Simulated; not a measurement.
**Question.** Name a neutral molecule of B, C, O and H with HOMO–LUMO gap (PBE/def2-TZVPP) between 3.75 and 4.05 eV and HOMO energy (PBE/def2-TZVPP) between -6.40 and -6.10 eV (PBE0-D4/def2-TZVP geometry).

**Answer.** `B/C=C(\C)O` (3.84 eV, -6.15 eV); `BC1CO1` (3.77 eV, -6.37 eV); `BC1BOCO1` (3.76 eV, -6.22 eV); `CCBC(=O)O` (4.03 eV, -6.40 eV). Other molecules can fit too; these were computed, each in one conformer that needn't be the lowest.

Wall-clock time of a run on species here: PBE0-D4/def2-TZVP vibrational analysis, 77 s. It ran on 2 threads of AMD EPYC 7R43. Shared host; development build.
